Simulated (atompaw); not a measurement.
**Am: PAW (atompaw) pseudisation with LDA (PW92), scalar-relativistic reference atom.**

* Element: americium
* Generator: atompaw 4.2.0.5
* Type: PAW
* Functional: LDA (PW92)
* Relativity: scalar-relativistic
* Frozen core: [Xe] 4f14
* Valence charge: 27
* Reference configuration: 5d10 5f7 6s2 6p6 6d0.5 7s1.5 7p0
* Partial waves: 6s (bound): rc 2.05 bohr; 7s (bound): rc 3.00 bohr; 6p (bound): rc 2.60 bohr; 7p (bound, empty): rc 3.00 bohr; 5d (bound): rc 1.15 bohr; 6d (bound): rc 3.00 bohr; 5f (bound): rc 3.00 bohr; 5f channel at 0.7 Ry: rc 3.00 bohr
* Local potential: bessel scheme, radius 2.35 bohr
* Core correction: smooth core density matched at 2.35 bohr
* Augmentation charge: sinc compensation charge, radius 2.40 bohr; PAW radius 3.00 bohr; waves and projectors: custom rrkj gramschmidtortho

All-electron outer shells of the reference configuration (LDA (PW92), scalar-relativistic, ld1.x):

| shell | level (eV) | outermost node (bohr) | outermost maximum (bohr) |
| --- | --- | --- | --- |
| 5s | -353.12 | 0.35 | 0.60 |
| 5p | -232.51 | 0.39 | 0.67 |
| 5d | -110.95 | 0.41 | 0.75 |
| 6s | -50.80 | 0.73 | 1.26 |
| 6p | -22.77 | 0.83 | 1.52 |
| 7s | -3.99 | 1.66 | 3.39 |
| 5f | -2.44 | 0.41 | 0.96 |
| 6d | -1.24 | 1.01 | 2.48 |
| 7p | -1.00 | 2.15 | 5.19 |

Estimate the cutoffs (Ry, on a coarse ladder) from which the occupation-weighted sum of valence levels, in a spherical-Bessel basis at the reference potential, stays within 10 and 1 mRy of its value at 400 Ry.

140 Ry and 200 Ry.

Does the potential have ghost states?

No extra level below or beside the all-electron valence levels (s, p, d, f tested).

Is the overlap operator S = 1 + Σ q|β⟩⟨β| positive definite (Bessel basis up to 400 Ry)?

Yes: its lowest eigenvalue is 0.10 (p channel).

Which valence shell sets the plane-wave cutoff?

5d: its level needs 140 Ry to come within 1 mRy, against 15 Ry for 6s.

Cost: the atompaw run behind this took 7.8 s of wall time on one thread (processor not recorded).
